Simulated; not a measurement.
Computed with an electronic-structure code on PBE0-D4/def2-TZVP structures; ΔE is electronic, products minus reactants. CCSD(T)/CBS adds triple-zeta CCSD(T) − MP2 to the extrapolated MP2 energy (def2 sets, frozen cores). Functionals use def2-TZVPP. B3LYP here is the variant with VWN-RPA as its local correlation; programs differ in this. One conformer a species, not always the lowest. Close contacts that the SMILES don't draw, and that count in the energies: S···B 2.12 Å in `CB[SiH](C)S`.

Reaction (substitution at a C–B bond): `CB[SiH](C)S` + `CO[Si](N)(F)Cl` → `CN[Si](F)(Cl)OC` + `B[SiH](C)S`

(1) Is it downhill or uphill in electronic energy at CCSD(T)/CBS, and by how much? (An estimate is asked.)

(2) What do these levels give: r2SCAN-D4, PBE0-D4, B3LYP-D4, ωB97X-V, PBE, r2SCAN, B3LYP, CCSD(T)/def2-TZVPP, MP2/def2-QZVPP, SCS-MP2/def2-QZVPP, HF/CBS(def2), MP2/CBS(def2)? (An estimate is asked.)

Largest T1 diagnostic among the species: 0.011.

Results:

(1) The calculation gave: Uphill: ΔE = +22.0 kcal/mol.

(2) The program gave: r2SCAN-D4 25.8, PBE0-D4 25.4, B3LYP-D4 20.9, ωB97X-V 20.3, PBE 27.4, r2SCAN 25.8, B3LYP 20.2, CCSD(T)/def2-TZVPP 21.6, MP2/def2-QZVPP 24.9, SCS-MP2/def2-QZVPP 20.6, HF/CBS(def2) 7.2, MP2/CBS(def2) 25.1 kcal/mol.

From PBE to PBE0 (25 % exact exchange), in def2-TZVPP and without D4, ΔE moves by −2.3 kcal/mol. In def2-TZVPP, CCSD(T) changes the Hartree–Fock value by +14.3 kcal/mol (the triples alone add +2.4 kcal/mol) and MP2 changes it by +17.4 kcal/mol.

Wall-clock times of runs on species here (11 to 14 atoms): PBE0-D4/def2-TZVPP single point (4 runs), 3.4 to 8.5 s each on 2 to 4 threads, plus one NVIDIA H100 GPU for one of the runs; CCSD(T)/def2-TZVPP single point (4 runs), 15 s to 16 min each on 2 to 4 threads, plus one NVIDIA H100 GPU for one of the runs. They ran on various AMD EPYC and Arm Neoverse processors. The hosts and some GPUs were shared with other jobs. The program was a development build.
